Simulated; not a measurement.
Results of a calculation; reference values are marked as such.
All-electron atom: Ra II in [Rn] 7s1. Level of theory: scalar-relativistic Kohn-Sham, BLYP, spin-polarised, spherical densities, point nucleus; open shells are filled with parallel spins first (spin-orbit coupling, left out, can overturn this in heavy ions) (a radial shooting solver on a logarithmic mesh with Libxc functionals).

Unscreened Slater integrals over Kohn-Sham orbitals (hartree). They are taken over the spin-up orbitals. Empty in this configuration: 6d.

\begin{tabular}{lr}
integral & value \\ \hline
F0(7s,7s) & 0.21102 \\
F0(7s,6p) & 0.25637 \\
G1(7s,6p) & 0.027934 \\
F0(7s,6s) & 0.26310 \\
G0(7s,6s) & 0.011388 \\
F0(7s,5d) & 0.27376 \\
G2(7s,5d) & 0.010204 \\
F0(7s,6d) & 0.22608 \\
G2(7s,6d) & 0.096976 \\
F0(6p,6p) & 0.43080 \\
F2(6p,6p) & 0.23447 \\
F0(6p,6s) & 0.47344 \\
G1(6p,6s) & 0.29348 \\
F0(6p,5d) & 0.52862 \\
F2(6p,5d) & 0.17239 \\
G1(6p,5d) & 0.054809 \\
G3(6p,5d) & 0.050647 \\
F0(6p,6d) & 0.30292 \\
F2(6p,6d) & 0.13074 \\
G1(6p,6d) & 0.13146 \\
G3(6p,6d) & 0.081811 \\
F0(6s,6s) & 0.53800 \\
F0(6s,5d) & 0.63465 \\
G2(6s,5d) & 0.11621 \\
F0(6s,6d) & 0.31392 \\
G2(6s,6d) & 0.057114 \\
F0(5d,5d) & 0.90334 \\
F2(5d,5d) & 0.47839 \\
F4(5d,5d) & 0.32419 \\
F0(5d,6d) & 0.32741 \\
F2(5d,6d) & 0.058582 \\
F4(5d,6d) & 0.022944 \\
G0(5d,6d) & 0.0099735 \\
G2(5d,6d) & 0.012811 \\
G4(5d,6d) & 0.010800 \\
F0(6d,6d) & 0.25080 \\
F2(6d,6d) & 0.13090 \\
F4(6d,6d) & 0.086015 \\
\end{tabular}

Timing: the run behind this took 0.38 s of wall time on one thread of Arm Neoverse V2. The host was shared, so the time is rough.
